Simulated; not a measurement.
A set of 12 reactions (ligand exchange), with CCSD(T)/CBS values in kJ/mol:

```csv
reaction,ΔE
`FB[O][InH2]` + `CCO` → `CCOBF` + `[OH][InH2]`,19.9
`C[S][AlH][F]` + `CN[SiH3]` → `C[N]([SiH3])[AlH][F]` + CH₃SH,7.8
`C[S][Ga]([F])[F]` + CH₃NH₂ → `C[NH][Ga]([F])[F]` + CH₃SH,43.0
`C#C[SiH2]F` + `OCO` → `OCO[SiH2]F` + `C#C`,-65.9
`[F][Sn]([SiH3])([Cl])[Cl]` + `OBCl` → `[SiH3]OBCl` + `[F][SnH]([Cl])[Cl]`,-37.8
`[SiH3][Ga]1[CH2][CH2]1` + `N=CS` → `[SiH3]/N=C\S` + `[CH2]1[CH2][GaH]1`,38.5
`[GaH2][SnH3]` + `O=CO` → `O=C[O][SnH3]` + `[GaH3]`,9.9
`CN[SiH2][GaH2]` + NH₃ → `N[SiH2][GaH2]` + CH₃NH₂,5.8
`[CH3][SnH2]/[CH]=C\F` + `N=C=O` → `[CH3][SnH2][N]=C=O` + `C=CF`,-62.5
`N[SiH2]S[SiH](N)F` + `N[SiH](N)Cl` → `N[Si@H](F)N[Si@@H](N)Cl` + `N[SiH2]S`,0.0
`N=C[SiH2]N` + NH₃ → `N[SiH2]N` + `C=N`,-69.1
`CO[SiH2][CH](F)[InH2]` + `S[SiH2]Cl` → `CO[SiH2]S[SiH2]Cl` + `F[CH2][InH2]`,-39.6
```

Computed with an electronic-structure code on PBE0-D4/def2-TZVP structures; ΔE is electronic, products minus reactants. CCSD(T)/CBS adds triple-zeta CCSD(T) − MP2 to the extrapolated MP2 energy (def2 sets, frozen cores). This one scheme is used for every species. Double bonds are as drawn, so ΔE can hold a change between cis and trans. Functionals use def2-TZVPP. B3LYP here is the variant with VWN-RPA as its local correlation; programs differ in this. Elements past krypton have def2 core potentials. For Ga, In, Sn outer-core shells are correlated without core-valence functions, which leaves a few kJ/mol of doubt a bond. Scalar relativity is left out up to krypton. One conformer a species, not always the lowest. Close contacts that the SMILES don't draw, and that count in the energies: In···O 2.47 Å in `CO[SiH2][CH](F)[InH2]`.

Problem. Give the mean, mean absolute and largest difference (level minus CCSD(T)/CBS, kJ/mol) for: PBE-D4, r2SCAN-D4, B3LYP-D4, ωB97X-V, ωB97M-V, PBE0, B3LYP, HF/def2-TZVPP, SCS-MP2/def2-TZVPP, CCSD/def2-TZVPP, CCSD(T)/def2-TZVPP, HF/def2-QZVPP, SCS-MP2/def2-QZVPP, HF/CBS(def2). (Best estimate.)

Solution. The calculation gave: 
| level | mean | mean absolute | largest |
| --- | --- | --- | --- |
| PBE-D4 | 8.5 | 10.9 | 24.3 |
| r2SCAN-D4 | 1.7 | 3.3 | 7.7 |
| B3LYP-D4 | 1.1 | 4.0 | 17.0 |
| ωB97X-V | -3.2 | 3.6 | -21.3 |
| ωB97M-V | -0.8 | 2.0 | -5.1 |
| PBE0 | 4.6 | 7.1 | 13.8 |
| B3LYP | 0.6 | 5.1 | 15.1 |
| HF/def2-TZVPP | -10.9 | 11.5 | -24.6 |
| SCS-MP2/def2-TZVPP | -5.3 | 5.3 | -20.8 |
| CCSD/def2-TZVPP | -3.4 | 4.0 | -12.5 |
| CCSD(T)/def2-TZVPP | -1.7 | 2.1 | -5.7 |
| HF/def2-QZVPP | -12.1 | 12.5 | -26.9 |
| SCS-MP2/def2-QZVPP | -4.9 | 4.9 | -19.7 |
| HF/CBS(def2) | -12.3 | 12.7 | -27.2 |

The largest T1 diagnostic in the set is 0.018, for `N=C=O` (customary mark 0.02).

CCSD(T)/CBS is a level of theory with its own doubt, and the functionals carry their triple-zeta basis error, so these figures describe this set and don't rank the functionals.

Wall times of runs on species here (4 to 14 atoms): PBE-D4/def2-TZVPP single point (45 runs), 0.4 to 12 s each on 2 to 4 threads, plus one NVIDIA H100 GPU for 4 of the runs; wB97X-V/def2-TZVPP single point (45 runs), 0.85 to 28 s each on 2 to 4 threads, plus one NVIDIA H100 GPU for 4 of the runs; CCSD(T)/def2-QZVPP single point (15 runs), 3.1 s to 8 min each on 2 to 4 threads, plus one NVIDIA H100 GPU for 7 of the runs; PBE0-D4/def2-TZVP vibrational analysis (36 runs), 6 s to 4.4 min each on 2 to 4 threads, plus one NVIDIA H100 GPU for 3 of the runs. They ran on various AMD EPYC, Arm Neoverse and Intel Xeon processors (where recorded). Some hosts and some GPUs were shared, and the program was a development build.
